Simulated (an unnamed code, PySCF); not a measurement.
C2H4BNO2 (SMILES CB(O)N=C=O), singlet, geometry from GFN2-xTB, with bond 3-2 at 1.8 times its length. Base run: CASSCF(4,5)/STO-3G in PySCF.

Input for PySCF:
```python
from pyscf import gto, scf, mcscf
import numpy

mol = gto.Mole()
mol.atom = '''
    B     0.35107404    0.23670465   -0.82799442
    C     1.84129735    0.01704535   -1.33189228
    H     2.31296505   -1.88234863   -1.29286171
    H     2.54753600    0.52089676   -0.67616252
    H     2.00873607    0.38064454   -2.34325903
    N     0.02310659   -0.20365703    0.48458883
    C    -0.67634145   -0.38750509    1.42667741
    O    -1.25513751   -0.61856982    2.40034157
    O    -0.63776374    0.80576047   -1.53449708
    H    -0.42324870    1.10394140   -2.41798619
'''
mol.basis = 'sto-3g'
mol.verbose = 4
mol.build()

mf = scf.RHF(mol)
mf.kernel()
mc = mcscf.CASSCF(mf, 5, 4)
mc.fix_spin_(ss=0.0)
mc.kernel()
occ = numpy.linalg.eigvalsh(mc.fcisolver.make_rdm1(mc.ci, mc.ncas, mc.nelecas))[::-1]
ss = mc.fcisolver.spin_square(mc.ci, mc.ncas, mc.nelecas)[0]
print('natural occupations', occ.round(4), ' <S^2>', round(ss, 4))
```

Programs used: unnamed code, PySCF; a row that names a program was run with it.

The base run was repeated with changes; each row names its change, and settings that it needs were set with it.

| change | ΔE vs base (mEh) | natural occupations | <S^2> of the state |
|---|---|---|---|
| base | 0.000 | 1.95 1.72 0.28 0.05 0.00 | 0.00 |
| orbitals = fixed (CASCI); correction = SC-NEVPT2 | -279.5 | 1.97 1.81 0.19 0.03 0.00 | 0.00 |
| active space = 6 electrons, 7 orbitals | [?] | [?] | 0.00 |
| code = unnamed | 0.016 | - | - |
| active space = 2 electrons, 2 orbitals | [?] | [?] | 0.00 |
| start = MP2 natural orbitals | 0.000 | 1.95 1.72 0.28 0.05 0.00 | 0.00 |
| solver = newton | 0.000 | 1.95 1.72 0.28 0.05 0.00 | 0.00 |
| correction = SC-NEVPT2 | -271.0 | 1.95 1.72 0.28 0.05 0.00 | 0.00 |
| code = unnamed; correction = SC-NEVPT2, all electrons | -271.0 | - | - |
| conv_tol = 1e-5 | 0.026 | 1.95 1.72 0.28 0.05 0.00 | 0.00 |
| state_average = 2 states | [?] | - | - |

Question: Fill in the missing entries.

Answer: 
- active space = 6 electrons, 7 orbitals, ΔE vs base (mEh): -44.681
- active space = 6 electrons, 7 orbitals, natural occupations: 1.95 1.95 1.72 0.28 0.05 0.05 0.00
- active space = 2 electrons, 2 orbitals, ΔE vs base (mEh): 22.998
- active space = 2 electrons, 2 orbitals, natural occupations: 1.72 0.28
- state_average = 2 states, ΔE vs base (mEh): 4.124

Active orbitals are taken around the Fermi level unless the row says otherwise; CASSCF can end in different local minima, and two programs can end on different orbitals. State-averaged rows give the lowest state.
